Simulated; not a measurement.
The same path of C2H4NSi (8 atoms, charge 1, multiplicity 1) was run 3 times with different band settings. The coordinate that changes most is the dihedral C2–N3–Si4–H6.

Level of theory: RKS PBE0/cc-pVDZ.

Relaxed end points:

```xyz
8
Properties=species:S:1:pos:R:3
C 2.125 -1.131 -1.597
C 1.429 -0.518 -0.628
N 0.736 0.048 0.256
Si -1.183 0.265 0.219
H 1.262 0.425 1.066
H -1.525 -0.394 -1.063
H -1.556 -0.441 1.472
H -1.287 1.747 0.275
```

```xyz
8
Properties=species:S:1:pos:R:3
C 2.652 0.752 -0.863
C 1.594 0.069 -0.400
N 0.574 -0.528 0.031
Si -1.190 0.234 0.206
H 0.718 -1.515 0.313
H -1.971 -0.692 -0.656
H -1.410 0.070 1.668
H -0.966 1.609 -0.298
```

Common settings: spring 5.0 eV/Å²; optimiser quadratic models (default); start path IDPP; iteration limit 60; end points relaxed.

| run | movable images | climbing image | force threshold |
| --- | --- | --- | --- |
| 1 | 5 | yes | 0.03 eV/Å |
| 2 | 5 | yes | 0.2 eV/Å |
| 3 | 6 | no | 0.03 eV/Å |

Problem. What does each run give, and how far can it be trusted?

Solution. Run 1: converged after 10 iterations, highest image 0.037 eV above the first end. A vibrational analysis at the climbing image gives one clearly imaginary mode, 103i cm⁻¹: a first-order saddle point.
Run 2: converged after 5 iterations, highest image 0.039 eV above the first end. The threshold of 0.2 eV/Å is loose, so the images may lie well off the minimum-energy path. Another band between the same ends (5 images) ends at a top of the same energy, where a vibrational analysis finds 1 clearly imaginary mode.
Run 3: converged after 10 iterations, highest image 0.035 eV above the first end. No image climbed, so the highest image needn't sit at the top of the path.
Limits of this set-up: the dipole of an ion depends on the origin.

Wall time of the runs: PBE0/cc-pVDZ relaxation (2 runs, 8 atoms), 35 to 36 s each; PBE0/cc-pVDZ vibrational analysis, 86 s; PBE0/cc-pVDZ path search (3 runs, 8 atoms), 82 s to 2.9 min each. They ran on one thread of Arm Neoverse V2. Launch command: `dft run input.yaml --threads 1 --pin off --max-ram 2048MiB --backend cpu --events-out ev --progress --plain --runs-dir out`. This isn't a like-for-like benchmark. The hosts were shared, and the program was a development build.
